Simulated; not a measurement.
Isolated molecules relaxed with PBE0-D4/def2-TZVP; ΔE leaves out vibrations. CCSD(T)/CBS adds triple-zeta CCSD(T) − MP2 to the extrapolated MP2 energy (def2 sets, frozen cores). This one scheme is used for every species. Functionals use def2-TZVPP. B3LYP here is the variant with VWN-RPA as its local correlation; programs differ in this. Each species was taken in one conformer, which may not be the lowest.

`C#C[SiH2]N` + `F[CH2][AlH2]` → `C#C[SiH2][CH](F)[AlH2]` + NH₃  (formal exchange of groups at the Si–N bond)

`C#C[SiH2]N`:

Cartesian coordinates in Å:
```
C 1.030 1.426 1.664
C 0.326 0.879 0.850
Si -0.730 0.031 -0.390
N -0.056 -1.384 -1.081
H 1.650 1.911 2.382
H -0.980 1.003 -1.480
H -1.987 -0.346 0.300
H 0.033 -2.216 -0.520
H 0.714 -1.304 -1.725
```

`F[CH2][AlH2]`:

Cartesian coordinates in Å:
```
F -0.812 0.384 -1.669
C -0.679 0.480 -0.281
Al 0.842 -0.587 0.407
H -1.630 0.166 0.170
H -0.572 1.544 -0.028
H 1.758 -1.427 -0.574
H 1.094 -0.560 1.975
```

`C#C[SiH2][CH](F)[AlH2]`:

Cartesian coordinates in Å:
```
C -0.115 -1.893 -1.066
C 0.146 -0.721 -1.236
Si 0.464 1.096 -0.990
C 0.332 1.102 0.880
F 1.612 0.988 1.455
Al -0.723 -0.612 1.106
H -0.321 -2.938 -0.984
H -0.646 1.814 -1.662
H 1.778 1.438 -1.585
H -0.150 1.999 1.278
H -2.287 -0.479 0.853
H -0.089 -1.794 1.951
```

NH₃:

```xyz
4

N    -0.059    0.146   -0.234
H    -0.850   -0.406    0.072
H     0.713   -0.493   -0.375
H     0.195    0.753    0.536
```

Is it downhill or uphill in electronic energy at CCSD(T)/CBS, and by how much? (An estimate is asked.)

The calculation gave: Uphill: ΔE = +8.1 kcal/mol.

What do these levels give: PBE-D4, r2SCAN-D4, PBE0-D4, B3LYP-D4, ωB97X-V, B2PLYP, HF/def2-TZVPP, MP2/def2-TZVPP, CCSD(T)/def2-TZVPP, HF/def2-QZVPP, MP2/def2-QZVPP, SCS-MP2/def2-QZVPP? (Best estimate.)

The program gave: PBE-D4 4.4, r2SCAN-D4 6.2, PBE0-D4 5.6, B3LYP-D4 9.2, ωB97X-V 8.0, B2PLYP 11.3, HF/def2-TZVPP 17.5, MP2/def2-TZVPP 8.7, CCSD(T)/def2-TZVPP 8.3, HF/def2-QZVPP 17.7, MP2/def2-QZVPP 8.6, SCS-MP2/def2-QZVPP 10.4 kcal/mol.

Largest T1 diagnostic among the species: 0.013.

In def2-TZVPP, CCSD(T) changes the Hartree–Fock value by −9.2 kcal/mol (the triples alone add −1.7 kcal/mol) and MP2 changes it by −8.9 kcal/mol. From PBE to PBE0 (25 % exact exchange), in def2-TZVPP and without D4, ΔE moves by +1.0 kcal/mol. The D4 term adds −3.3 kcal/mol with B3LYP and −1.8 kcal/mol with PBE0; it sums over pairs of atoms, weighted by their polarisabilities, and B3LYP, whose exchange is more repulsive, gets the larger term.

Wall times of runs on species here (4 to 12 atoms): PBE-D4/def2-TZVPP single point (4 runs), 1.1 to 3.7 s each on 2 to 4 threads; B3LYP-D4/def2-TZVPP single point (4 runs), 0.83 to 7 s each on 2 to 4 threads; wB97X-V/def2-TZVPP single point (4 runs), 1.9 to 12 s each on 2 to 4 threads; CCSD(T)/def2-QZVPP single point, 10 s on 2 threads; MP2/def2-QZVPP single point (3 runs), 8 to 35 s each on 2 to 4 threads; PBE0-D4/def2-TZVP vibrational analysis (3 runs), 7.5 s to 2.8 min each on 2 threads. They ran on various AMD EPYC, Arm Neoverse and Intel Xeon processors. The hosts were shared, so the times are rough. The program was a development build.
